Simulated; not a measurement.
Pr I, configuration [Xe] 4f3 6s2 (the NIST ground configuration).

Calculated with a radial shooting solver on a logarithmic mesh with Libxc functionals: Dirac Kohn-Sham, BLYP, spin-unpolarised, spherical densities, finite nucleus; open shells fill j = l - 1/2 first; Fermi nuclear charge, rms radius 4.8919 fm.

Energy parts (hartree):
total: -9242.9229
kinetic: 9941.1911
electron-nucleus: -22552.8304
Hartree: 3586.1475
exchange-correlation: -217.4311

Orbitals (lengths in bohr, moments of r in powers of bohr):
orbital,occ.,eigenvalue (hartree),<1/r>
1s1/2,2,-1535.369,64.69
2s1/2,2,-246.8892,15.28
2p1/2,2,-233.3640,15.26
2p3/2,4,-215.6350,13.77
3s1/2,2,-53.24169,5.525
3p1/2,2,-47.48505,5.439
3p3/2,4,-43.97342,5.066
3d3/2,4,-33.91884,4.935
3d5/2,6,-33.16183,4.840
4s1/2,2,-10.56551,2.291
4p1/2,2,-8.41165,2.186
4p3/2,4,-7.65481,2.062
4d3/2,4,-4.11783,1.841
4d5/2,6,-3.98513,1.810
4f5/2,3,-0.04082,1.179
4f7/2,0,-0.02843,1.161
5s1/2,2,-1.42122,0.8812
5p1/2,2,-0.84937,0.7704
5p3/2,4,-0.74685,0.7255
5d3/2,0,-0.07157,0.4087
5d5/2,0,-0.06577,0.3965
6s1/2,2,-0.12173,0.2809
6p1/2,0,-0.04410,0.2046
6p3/2,0,-0.03828,0.1928

The highest occupied level is 4f5/2 at -1.111 eV. The configuration is held as typed, so some empty levels lie below it. For comparison, the ionisation energy in NIST's Atomic Spectra Database is 5.470 eV (semi-empirical). In exact Kohn-Sham theory the highest level is minus the ionisation energy, but local and semilocal functionals leave it too shallow, through self-interaction and a potential that decays too fast; potentials with the right tail come closer. The electron density at the nucleus is 4.171e+05 e/bohr^3. The density falls to 0.001 e/bohr^3 at r = 5.37 bohr.

Beside tabulated values, note that spin-unpolarised runs miss the spin-polarisation part of the exchange energy of open shells.

Time and hardware: the run behind this took 0.28 s on one thread (processor not recorded).
